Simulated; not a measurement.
Mulliken charges of CH2BNO (`BOC#N`) from B3LYP/def2-TZVPP (PBE0-D4/def2-TZVP geometry).

```
atom   x (Å)   y (Å)   z (Å)  charge (e)
  B1  -0.574   0.783  -0.170       0.074
  O2   0.333   0.121   0.635      -0.199
  C3   0.830  -1.027   0.325       0.062
  N4   1.306  -2.051   0.100      -0.047
  H5  -0.915   0.279  -1.192       0.055
  H6  -0.938   1.831   0.255       0.056
```

By hand: the dipole of these point charges (1 e Å = 4.8032 D).

Σ q r = (-0.222, 0.184, -0.175) e Å, of length 0.337 e Å = 1.62 D.

How does the dipole of the full density compare? (Estimate.)

The program gave: (-0.368, 0.595, -0.015) e Å, 3.36 D; the point charges give 0.48 times that, at 35° from its direction.

Point charges leave out the atoms' own dipoles, such as those of lone pairs, and Mulliken's split depends on the basis, so the two needn't agree.

B3LYP here is the variant with VWN-RPA as its local correlation; programs differ in this.

Wall-clock times of runs on this molecule (6 atoms): PBE0-D4/def2-TZVPP single point, 1.6 s; PBE0-D4/def2-TZVP relaxation, 15 s; PBE0-D4/def2-TZVP vibrational analysis, 47 s. They ran on 2 threads of Arm Neoverse V1. The hosts were shared, so the times are rough. The program was a development build.
